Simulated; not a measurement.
Born–Oppenheimer molecular dynamics of C2H7BClN (12 atoms, charge 0, multiplicity 1). It starts from a rough guess of a transition structure, not a stationary point.

These are results of an electronic-structure code, UKS B3LYP-D4/6-31G, not measurements.

| Quantity | Value |
| --- | --- |
| ensemble | NVE (velocity Verlet) |
| time step | 0.5 fs |
| steps asked | 150 |
| starting velocities drawn for | 600 K |
| seed | 292849 |

Frames 5 fs apart, positions in Å.

Velocities at 10 fs (Å/ps):

```
B 20.21 -17.87 -3.14
N -4.88 3.23 12.36
C 3.83 1.25 0.17
C -4.26 0.21 -10.81
H -12.40 93.70 -52.67
Cl 0.25 0.52 1.87
H 0.12 21.29 -1.41
H -26.32 -4.38 21.34
H -51.68 9.63 -23.75
H -2.44 -20.05 -4.59
H -23.28 14.17 -15.81
H -36.54 -3.22 -0.09
```

```xyz
12
Properties=species:S:1:pos:R:3 time_fs=10 energy_less_start_eV=-0.887 T=1288
B -0.568 0.964 0.365
N 0.726 -0.077 0.151
C 0.560 -1.579 0.460
C -0.969 1.249 -0.998
H 0.077 0.925 -1.235
Cl -0.629 1.774 1.964
H 1.677 0.240 0.266
H 0.611 -1.855 1.477
H 1.413 -2.138 -0.035
H -0.385 -1.921 0.045
H -1.253 2.170 -1.447
H -1.321 0.350 -1.462
12
Properties=species:S:1:pos:R:3 time_fs=15 energy_less_start_eV=-2.009 T=2154
B -0.424 0.858 0.361
N 0.685 -0.072 0.223
C 0.572 -1.558 0.459
C -0.991 1.256 -1.071
H 0.020 1.440 -1.599
Cl -0.629 1.777 1.973
H 1.620 0.341 0.302
H 0.503 -1.857 1.582
H 1.231 -2.115 -0.175
H -0.381 -1.973 0.036
H -1.465 2.210 -1.448
H -1.558 0.356 -1.490
12
Properties=species:S:1:pos:R:3 time_fs=20 energy_less_start_eV=-1.573 T=1819
B -0.271 0.777 0.337
N 0.649 -0.101 0.309
C 0.557 -1.528 0.461
C -1.008 1.284 -1.165
H -0.261 1.718 -1.912
Cl -0.631 1.779 1.980
H 1.546 0.353 0.420
H 0.561 -1.817 1.458
H 1.290 -2.100 -0.207
H -0.399 -1.854 0.074
H -1.800 2.092 -1.145
H -1.634 0.505 -1.542
12
Properties=species:S:1:pos:R:3 time_fs=25 energy_less_start_eV=-1.526 T=1781
B -0.239 0.822 0.258
N 0.693 -0.180 0.400
C 0.538 -1.519 0.430
C -1.041 1.338 -1.220
H -0.609 1.789 -2.098
Cl -0.633 1.780 1.981
H 1.597 0.230 0.643
H 0.720 -1.888 1.532
H 1.340 -1.992 -0.062
H -0.497 -1.733 0.090
H -1.932 1.890 -0.703
H -1.591 0.462 -1.710
12
Properties=species:S:1:pos:R:3 time_fs=30 energy_less_start_eV=-1.491 T=1755
B -0.249 0.919 0.135
N 0.772 -0.197 0.487
C 0.519 -1.574 0.434
C -1.117 1.364 -1.211
H -0.786 1.987 -2.123
Cl -0.634 1.780 1.973
H 1.642 0.005 0.997
H 0.687 -1.977 1.401
H 1.397 -2.082 -0.152
H -0.477 -1.781 0.102
H -1.844 1.721 -0.548
H -1.413 0.439 -1.725
12
Properties=species:S:1:pos:R:3 time_fs=35 energy_less_start_eV=-1.555 T=1804
B -0.200 0.984 0.034
N 0.827 -0.140 0.554
C 0.534 -1.668 0.422
C -1.169 1.360 -1.174
H -0.918 2.205 -1.771
Cl -0.635 1.780 1.953
H 1.481 -0.085 1.349
H 0.531 -2.182 1.445
H 1.141 -2.173 -0.268
H -0.479 -1.929 0.029
H -2.099 1.764 -0.611
H -1.295 0.384 -1.667
12
Properties=species:S:1:pos:R:3 time_fs=40 energy_less_start_eV=-1.209 T=1536
B -0.101 0.998 0.021
N 0.840 -0.084 0.585
C 0.529 -1.750 0.409
C -1.220 1.349 -1.086
H -0.904 2.378 -1.542
Cl -0.634 1.782 1.922
H 1.083 0.068 1.594
H 0.475 -2.248 1.361
H 1.113 -2.302 -0.419
H -0.470 -1.895 -0.005
H -2.241 1.608 -0.845
H -1.293 0.445 -1.736
12
Properties=species:S:1:pos:R:3 time_fs=45 energy_less_start_eV=-0.970 T=1352
B -0.016 0.962 0.095
N 0.812 -0.049 0.591
C 0.517 -1.793 0.357
C -1.237 1.343 -1.002
H -0.882 2.236 -1.400
Cl -0.631 1.789 1.883
H 0.683 0.209 1.579
H 0.591 -2.257 1.372
H 1.203 -2.233 -0.298
H -0.524 -1.707 0.001
H -2.352 1.353 -0.825
H -1.220 0.716 -1.925
12
Properties=species:S:1:pos:R:3 time_fs=50 energy_less_start_eV=-1.088 T=1444
B -0.019 0.920 0.178
N 0.772 -0.064 0.590
C 0.499 -1.766 0.321
C -1.215 1.306 -0.937
H -0.927 2.390 -1.305
Cl -0.629 1.803 1.841
H 0.589 0.059 1.602
H 0.686 -2.168 1.324
H 1.394 -2.121 -0.296
H -0.510 -1.655 -0.009
H -2.226 1.171 -0.554
H -1.054 0.922 -2.002
12
Properties=species:S:1:pos:R:3 time_fs=55 energy_less_start_eV=-2.769 T=2740
B -0.125 0.920 0.230
N 0.739 -0.154 0.610
C 0.525 -1.669 0.290
C -1.128 1.289 -0.901
H -1.202 2.389 -0.935
Cl -0.626 1.823 1.800
H 0.862 -0.252 1.634
H 0.655 -2.100 1.285
H 1.294 -1.960 -0.352
H -0.503 -1.855 -0.126
H -2.030 1.040 -0.297
H -0.971 0.916 -1.869
12
Properties=species:S:1:pos:R:3 time_fs=60 energy_less_start_eV=-1.660 T=1887
B -0.228 0.901 0.303
N 0.683 -0.266 0.642
C 0.544 -1.545 0.253
C -1.029 1.293 -0.846
H -1.463 2.310 -0.610
Cl -0.622 1.851 1.762
H 1.268 -0.297 1.505
H 0.592 -2.183 1.206
H 1.278 -1.933 -0.555
H -0.341 -2.040 -0.190
H -1.917 0.816 -0.306
H -0.972 0.772 -1.854
12
Properties=species:S:1:pos:R:3 time_fs=65 energy_less_start_eV=-2.215 T=2312
B -0.244 0.818 0.424
N 0.608 -0.290 0.689
C 0.569 -1.540 0.182
C -0.992 1.282 -0.798
H -1.516 2.200 -0.655
Cl -0.618 1.887 1.737
H 1.452 -0.069 1.236
H 0.656 -2.307 0.915
H 1.306 -1.849 -0.552
H -0.360 -1.903 -0.254
H -1.836 0.511 -0.537
H -0.937 0.874 -1.756
```

Of the whole run (75 fs, mean temperature of the second half 1905 K): The conserved energy stayed within 0.43 meV per atom of its start (net change -0.098 meV per atom), so the integration is sound. The kinetic energy rose, since the run started high on the potential surface and went downhill. A run of 0.075 ps of so small a system gives no equilibrium averages. The orbitals were unrestricted but ended closed-shell. Limits of this set-up: no polarisation functions.

The run took 12 min on 1 thread of Arm Neoverse V2, with other jobs on the host, peak memory 0.2 GiB.
